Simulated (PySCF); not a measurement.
An unknown gives this computed stick spectrum. Method: TDDFT CAM-B3LYP/def2-SVPD, vertical, gas phase, core orbitals frozen in the response in PySCF 2.14.0, density-fitted response routines. Geometries: GFN2-xTB, one conformer each.

```csv
state,E (eV),λ (nm),f
S1,6.48,191.4,0.109
S2,6.56,189.1,0.020
S3,6.69,185.4,0.013
S4,6.73,184.1,0.069
S5,6.82,181.8,0.0088
S6,6.88,180.2,0.034
S7,7.34,169.0,0.0059
S8,7.40,167.6,0.024
```

Question: Which candidate is it? All have the formula C6H11P.
A. `C#CCP(=C)(C)C`
B. `C(C#C)P(C)CC`
C. `C=PC1CCCC1`

Answer: B. Its S1, at 6.48 eV, is the highest among the candidates; the nearest of the others has S1 at 4.98 eV. S1 is HOMO→LUMO (42%), HOMO→LUMO+1 (24%), HOMO→LUMO+4 (9%). Löwdin shares by element: HOMO phosphorus 59%, carbon 29% or more; LUMO carbon 36% or more, hydrogen 7% or more (atoms not listed hold the other 57%). At the same level the other candidates give, for their lowest levels:
- `C#CCP(=C)(C)C`: 4.98 eV (f 0.106); 5.38 eV (f 0.232); 5.49 eV (f 0.000); 6.05 eV (f 0.017); 6.14 eV (f 0.004); T1 4.18 eV; HOMO -6.56, LUMO 1.06 eV
- `C=PC1CCCC1`: 4.60 eV (f 0.007); 5.63 eV (f 0.220); 6.32 eV (f 0.004); 6.85 eV (f 0.015); 7.29 eV (f 0.035); T1 2.92 eV; HOMO -8.52, LUMO -0.25 eV

The values belong to the conformer `[CH:1]#[C:2][CH2:3][P:4]([CH3:5])[CH2:6][CH3:7]`: C2–C3–P4–C5 -69°, C3–P4–C6–C7 175°.
Triplets come from the Tamm–Dancoff approximation.

Run times: 3 timed runs behind this (TDDFT CAM-B3LYP/def2-SVPD; inputs of 18 atoms) took 69 s to 2.1 min of wall time each, on one thread of Intel Xeon Platinum 8259CL (where recorded). Some hosts were shared, so the times are rough.
